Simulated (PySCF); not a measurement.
Compound: C3H5GeNO2.
Atom-mapped SMILES: `[GeH3:1][O:2][c:3]1[cH:4][n:5][o:6][cH:7]1` (hydrogens: H8, H9, H10 on Ge1; H11 on C4; H12 on C7)

Geometry (GFN2-xTB, Å), atoms numbered from 1 in this order:
```
atom  x, y, z in Å
Ge1    2.2257   -0.0323   -0.0746
O2     0.6873    0.8157   -0.2336
C3    -0.5439    0.3088   -0.0608
C4    -1.7649    1.0247   -0.1948
N5    -2.7779    0.2408    0.0390
O6    -2.2946   -0.9819    0.3280
C7    -0.9547   -0.9533    0.2711
H8     3.1430    1.0939   -0.3893
H9     2.2606   -1.1569   -1.0681
H10    2.3458   -0.5566    1.3268
H11   -1.9074    2.0548   -0.4487
H12   -0.4179   -1.8585    0.4790
```

A PySCF run (density fitting, gas phase, GFN2-xTB geometry) gave HOMO -5.11 eV, LUMO 4.05 eV, dipole 4.14 D and E = -2371.243 Eh.

Problem. Which of these levels was it?
A. BHandHLYP/STO-3G
B. BP86/pcSseg-1
C. X3LYP/Sadlej pVTZ
D. LDA/cc-pVDZ

Solution. A. It is BHandHLYP/STO-3G. All candidates on this geometry:

```csv
level and settings,kind,basis functions,SCF cycles,E (Eh),HOMO (eV),LUMO (eV),dipole (D)
"LDA/cc-pVDZ, grid level 4",LDA,136,14,-2393.7360,-5.67,-1.21,4.08
"BP86/pcSseg-1, level shift 0.1 Eh, energy threshold 1e-07 Eh",GGA,168,10,-2399.5007,-5.89,-1.33,4.21
"X3LYP/Sadlej pVTZ, energy threshold 1e-07 Eh",global hybrid,253,10,-2399.3195,-6.72,-0.75,4.26
"BHandHLYP/STO-3G, damping 0.3 at the start, DIIS from the seventh cycle",global hybrid,53,12,-2371.2429,-5.11,4.05,4.14
```

The nearest other candidate, by the summed differences of HOMO and LUMO, is LDA/cc-pVDZ: its HOMO differs by -0.56 eV and its LUMO by -5.26 eV. Cycle counts include a coarse-grid stage where the run had one.

Time and hardware: 4 timed runs behind this (inputs of 12 atoms) took 12 to 81 s of wall time each, on one thread of Arm Neoverse N1. For example: BHandHLYP/STO-3G indirect spin-spin coupling, 12 s; BP86/pcSseg-1 NMR shielding, 44 s; X3LYP/Sadlej pVTZ NMR shielding, 81 s. This isn't a like-for-like benchmark. The hosts were shared with other jobs, which can slow a run.
